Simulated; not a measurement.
All-electron atom: Ac V in [Hg] 6p5.

Calculated with a radial shooting solver on a logarithmic mesh with Libxc functionals: non-relativistic Kohn-Sham, PBE, spin-polarised, spherical densities, point nucleus; open shells are filled with parallel spins first (spin-orbit coupling, left out, can overturn this in heavy ions); relativity is left out, which matters for an element this heavy.

Energy parts (eV):
total: -645541.06
kinetic: 645408.24
electron-nucleus: -1528854.12
Hartree: 249097.72
exchange-correlation: -11192.91

Orbitals (lengths in bohr, moments of r in powers of bohr):
[
 {"orbital": "1s up", "occ.": "1", "eigenvalue (eV)": "-93784.52", "<r^2>": "0.0003858", "<r>": "0.01699", "<1/r>": "88.44"},
 {"orbital": "1s down", "occ.": "1", "eigenvalue (eV)": "-93784.48", "<r^2>": "0.0003858", "<r>": "0.01699", "<1/r>": "88.44"},
 {"orbital": "2s up", "occ.": "1", "eigenvalue (eV)": "-16168.37", "<r^2>": "0.005942", "<r>": "0.07123", "<1/r>": "20.94"},
 {"orbital": "2s down", "occ.": "1", "eigenvalue (eV)": "-16168.36", "<r^2>": "0.005942", "<r>": "0.07123", "<1/r>": "20.94"},
 {"orbital": "2p up", "occ.": "3", "eigenvalue (eV)": "-15623.71", "<r^2>": "0.004367", "<r>": "0.06009", "<1/r>": "20.98"},
 {"orbital": "2p down", "occ.": "3", "eigenvalue (eV)": "-15623.68", "<r^2>": "0.004367", "<r>": "0.06009", "<1/r>": "20.98"},
 {"orbital": "3s up", "occ.": "1", "eigenvalue (eV)": "-4045.007", "<r^2>": "0.03601", "<r>": "0.1779", "<1/r>": "8.215"},
 {"orbital": "3s down", "occ.": "1", "eigenvalue (eV)": "-4044.986", "<r^2>": "0.03601", "<r>": "0.1779", "<1/r>": "8.215"},
 {"orbital": "3p up", "occ.": "3", "eigenvalue (eV)": "-3780.827", "<r^2>": "0.03292", "<r>": "0.1688", "<1/r>": "8.178"},
 {"orbital": "3p down", "occ.": "3", "eigenvalue (eV)": "-3780.801", "<r^2>": "0.03292", "<r>": "0.1688", "<1/r>": "8.178"},
 {"orbital": "3d up", "occ.": "5", "eigenvalue (eV)": "-3287.454", "<r^2>": "0.02500", "<r>": "0.1465", "<1/r>": "8.124"},
 {"orbital": "3d down", "occ.": "5", "eigenvalue (eV)": "-3287.429", "<r^2>": "0.02500", "<r>": "0.1465", "<1/r>": "8.124"},
 {"orbital": "4s up", "occ.": "1", "eigenvalue (eV)": "-1019.674", "<r^2>": "0.1642", "<r>": "0.3822", "<1/r>": "3.690"},
 {"orbital": "4s down", "occ.": "1", "eigenvalue (eV)": "-1019.636", "<r^2>": "0.1642", "<r>": "0.3822", "<1/r>": "3.690"},
 {"orbital": "4p up", "occ.": "3", "eigenvalue (eV)": "-899.4878", "<r^2>": "0.1656", "<r>": "0.3824", "<1/r>": "3.611"},
 {"orbital": "4p down", "occ.": "3", "eigenvalue (eV)": "-899.4461", "<r^2>": "0.1656", "<r>": "0.3824", "<1/r>": "3.611"},
 {"orbital": "4d up", "occ.": "5", "eigenvalue (eV)": "-676.0230", "<r^2>": "0.1663", "<r>": "0.3805", "<1/r>": "3.454"},
 {"orbital": "4d down", "occ.": "5", "eigenvalue (eV)": "-675.9792", "<r^2>": "0.1663", "<r>": "0.3805", "<1/r>": "3.454"},
 {"orbital": "4f up", "occ.": "7", "eigenvalue (eV)": "-368.2385", "<r^2>": "0.1621", "<r>": "0.3719", "<1/r>": "3.199"},
 {"orbital": "4f down", "occ.": "7", "eigenvalue (eV)": "-368.1937", "<r^2>": "0.1621", "<r>": "0.3719", "<1/r>": "3.199"},
 {"orbital": "5s up", "occ.": "1", "eigenvalue (eV)": "-244.2455", "<r^2>": "0.7176", "<r>": "0.8020", "<1/r>": "1.680"},
 {"orbital": "5s down", "occ.": "1", "eigenvalue (eV)": "-244.1457", "<r^2>": "0.7174", "<r>": "0.8019", "<1/r>": "1.680"},
 {"orbital": "5p up", "occ.": "3", "eigenvalue (eV)": "-199.2475", "<r^2>": "0.7917", "<r>": "0.8405", "<1/r>": "1.589"},
 {"orbital": "5p down", "occ.": "3", "eigenvalue (eV)": "-199.1440", "<r^2>": "0.7911", "<r>": "0.8403", "<1/r>": "1.589"},
 {"orbital": "5d up", "occ.": "5", "eigenvalue (eV)": "-121.6538", "<r^2>": "1.022", "<r>": "0.9492", "<1/r>": "1.383"},
 {"orbital": "5d down", "occ.": "5", "eigenvalue (eV)": "-121.5080", "<r^2>": "1.019", "<r>": "0.9480", "<1/r>": "1.384"},
 {"orbital": "6s up", "occ.": "1", "eigenvalue (eV)": "-64.8772", "<r^2>": "3.389", "<r>": "1.748", "<1/r>": "0.7364"},
 {"orbital": "6s down", "occ.": "1", "eigenvalue (eV)": "-64.0819", "<r^2>": "3.387", "<r>": "1.746", "<1/r>": "0.7378"},
 {"orbital": "6p up", "occ.": "3", "eigenvalue (eV)": "-51.8618", "<r^2>": "4.120", "<r>": "1.924", "<1/r>": "0.6645"},
 {"orbital": "6p down", "occ.": "2", "eigenvalue (eV)": "-51.0478", "<r^2>": "4.136", "<r>": "1.927", "<1/r>": "0.6642"}
]

The highest occupied level is 6p down at -51.048 eV. Summed over all electrons, <r^2> = 49.61 bohr^2, which gives a Langevin (diamagnetic) susceptibility term of -39.3 x 10^-6 cm^3/mol. The electron density at the nucleus is 5.083e+05 e/bohr^3.

Time and hardware: the calculation behind this took 0.31 s (wall time) on one thread (processor not recorded).
